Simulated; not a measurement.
Reactions of AlBrH3NO (`[NH2][Al]([OH])[Br]`).

Isolated molecules relaxed with PBE0-D4/def2-TZVP; ΔE leaves out vibrations. CCSD(T)/CBS adds triple-zeta CCSD(T) − MP2 to the extrapolated MP2 energy (def2 sets, frozen cores). This one scheme is used for every species. Functionals use def2-TZVPP. For Br, Mg, Na outer-core shells are correlated without core-valence functions, which leaves a few kJ/mol of doubt a bond. Scalar relativity is left out up to krypton. One conformer a species, not always the lowest.

| reaction | B2PLYP (eV) | ωB97X-V (eV) | MP2/CBS(def2) (eV) | LDA (SPW92) (eV) |
| --- | --- | --- | --- | --- |
| `[NH2][Al]([OH])[Br]` + H–F → `[OH][Al]([F])[Br]` + NH₃ | -0.98 | -0.95 | -0.91 | -0.86 |
| `[NH2][Al]([OH])[Br]` + CH₃OH → `C[O][Al]([OH])[Br]` + NH₃ | -0.48 | -0.46 | -0.47 | -0.43 |
| `[NH2][Al]([OH])[Br]` + `[CH3][Na]` → `[CH3][Al]([NH2])[OH]` + `[Na][Br]` | -1.43 | -1.54 | -1.43 | -1.33 |
| `[NH2][Al]([OH])[Br]` + CH₄ → `[CH3][Al]([NH2])[Br]` + H₂O | 1.40 | 1.34 | 1.34 | 1.24 |
| `[NH2][Al]([OH])[Br]` + `[NH2][Mg][Br]` → `[OH][Al]([Br])[Br]` + `[NH2][Mg][NH2]` | 0.91 | 0.93 | 0.85 | 0.86 |

Give the CCSD(T)/CBS values in the same order. (An estimate is asked.)

The program gave: -0.92, -0.46, -1.45, 1.32, 0.87 eV.

Largest T1 diagnostic: 0.012, for `[CH3][Na]`.

Wall times of runs on species here (2 to 10 atoms): PBE0-D4/def2-TZVPP single point (15 runs), 0.15 to 3.3 s each; PBE0-D4/def2-TZVP vibrational analysis (15 runs), 0.8 s to 2.2 min each. They ran on 2 to 4 threads of various AMD EPYC, Arm Neoverse and Intel Xeon processors (where recorded). Some hosts were shared with other jobs. The program was a development build.
